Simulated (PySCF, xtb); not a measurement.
C2H2Cl2, SMILES Cl/C=C\Cl.

Harmonic wavenumbers (cm⁻¹) from GFN2-xTB (xtb) at its own minimum, in rising order: 142, 369, 523, 696, 734, 803, 804, 1146, 1211, 1620, 3073, 3086.

Problem. What does ωB97X-D3(BJ)/def2-SVP in PySCF give at its own minimum? (Estimate from the structure and the level; the computed values follow.)

Solution. 171, 422, 587, 728, 759, 888, 941, 1206, 1321, 1721, 3242, 3262. Paired by order, the mean absolute difference is 87 cm⁻¹ and the zero-point energies are 20.3 and 21.8 kcal/mol.
